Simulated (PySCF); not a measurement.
# Radial density of Cm(93+) (curium, charge +93)

M06, [He] 2s1, 2S determinant. All numbers are calculated (PySCF 2.14, the non-relativistic Hamiltonian (point nucleus), in an even-tempered Gaussian basis (15 s from 87 bohr⁻², ratio 2.5; 7 p from 130 bohr⁻², ratio 2.7; 5 d from 400 bohr⁻², ratio 2.7; 4 f from 600 bohr⁻², ratio 2.7)).

```
r (bohr)  4πr²ρ (e/bohr)  4πr²(ρα − ρβ)
0.000225          0.3616         0.0208
0.000379          0.9933         0.0572
0.000637           2.675         0.1540
 0.00107           6.962         0.4001
 0.00180           17.12         0.9789
 0.00303           38.24         2.1564
 0.00510           72.58         3.9164
 0.00857           104.6         4.8321
  0.0144           94.31         2.1677
  0.0243           40.38         0.6010
  0.0408           17.79        12.9924
  0.0686           15.25        15.1791
   0.115           1.977         1.9770
   0.194         0.01668         0.0167
```

A non-relativistic calculation at this Z misses sizeable relativistic shifts.
